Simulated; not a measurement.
Kinetic energies: the exact non-interacting value of the Kohn-Sham orbitals and orbital-free approximations, as 100 (|E| - |E exact|)/|E exact|, negative where the magnitude is too small. Species: Ag18+ [Ar] 3d10 4s1; Cf57+ [Kr] 4d5. All-electron calculation, non-relativistic Kohn-Sham, exchange-only B88, spin-polarised, spherical densities, point nucleus. Program: a radial shooting solver on a logarithmic mesh with Libxc functionals. Every spin shell is full or empty, so the densities are truly spherical. Functionals are evaluated on that one density, not self-consistently.

functional         Ag18+    Cf57+
exact (hartree)  5070.53  27321.7
Thomas-Fermi       -5.44    -4.90
TF + vW           +38.32   +31.67
TF + vW/9          -0.58    -0.83
LC94               +0.16    -0.13
APBEK              +0.21    -0.11
revAPBEK           +0.41    +0.04
Thakkar            -0.44    -0.90
Pearson            -0.92    -1.03
LKT               +20.59   +16.42
DePristo-Kress     +0.01    -0.33
Ernzerhof          -0.24    -0.58

Time and hardware: of two timed runs behind this, the shorter took 0.1 s of wall time and the longer 0.11 s, on one thread (processor not recorded).
